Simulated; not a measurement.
Kinetic energies: the exact non-interacting value of the Kohn-Sham orbitals and orbital-free approximations, as 100 (|E| - |E exact|)/|E exact|, negative where the magnitude is too small. Species: Th4+ [Rn]; Bi [Hg] 6p3; Cr [Ar] 3d5 4s1; Xe3+ [Kr] 4d10 5s2 5p3. All-electron calculation, non-relativistic Kohn-Sham, exchange-only LDA, spin-polarised, spherical densities, point nucleus. Program: a radial shooting solver on a logarithmic mesh with Libxc functionals. Every spin shell is full or empty, so the densities are truly spherical. Functionals are evaluated on that one density, not self-consistently.

| functional | Th4+ | Bi | Cr | Xe3+ |
|---|---|---|---|---|
| exact (hartree) | 24342.1 | 20081.8 | 1040.27 | 7221.45 |
| Thomas-Fermi | -4.43 | -4.55 | -6.72 | -5.19 |
| TF + vW/9 | -0.65 | -0.67 | -0.79 | -0.69 |
| TF + vW/5 | +2.37 | +2.43 | +3.95 | +2.91 |
| LC94 | +0.04 | +0.03 | -0.04 | +0.05 |
| APBEK | +0.06 | +0.05 | +0.06 | +0.10 |
| revAPBEK | +0.19 | +0.18 | +0.34 | +0.27 |
| Thakkar | -0.80 | -0.79 | -0.40 | -0.62 |
| Pearson | -0.79 | -0.82 | -1.38 | -0.92 |
| DePristo-Kress | -0.19 | -0.19 | -0.11 | -0.12 |
| Ernzerhof | -0.46 | -0.47 | -0.33 | -0.43 |

Cost: 4 timed runs behind this took 0.24 to 0.44 s of wall time each, on one thread (processor not recorded).
